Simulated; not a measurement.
Question: Valence configurations of Es IV (all share [Rn]). All-electron calculation, scalar-relativistic Kohn-Sham, r2SCAN, spin-unpolarised, spherical densities, finite nucleus; meta-GGA in the generalised Kohn-Sham scheme; Fermi nuclear charge, rms radius 5.85 fm (estimated from 0.836 A^(1/3) + 0.57 fm). Program: a radial shooting solver on a logarithmic mesh with Libxc functionals. Order these by energy: 5f9 7p1; 5f9.5 6d0.5; 5f6 6d1 7s2 7p1; 5f8 7p2; 5f9 7s1; 5f8 6d1 7p1; 5f9 6d1; 5f6 7s2 7p2; 5f8 6d2; 5f10.

Answer: From the lowest, in eV above it: 5f10 0.000; 5f9.5 6d0.5 5.864; 5f9 6d1 12.461; 5f9 7s1 12.814; 5f9 7p1 20.248; 5f8 6d2 27.982; 5f8 6d1 7p1 36.927; 5f8 7p2 46.591; 5f6 6d1 7s2 7p1 86.914; 5f6 7s2 7p2 100.46. NIST lists [Rn] 5f10 as the ground configuration; this level of theory agrees among the configurations tried. The energies are those of spherical spin-averaged densities, not of single terms.

Cost: 10 timed runs behind this took 0.2 to 0.23 s of wall time each (median 0.22 s), on one thread (processor not recorded).
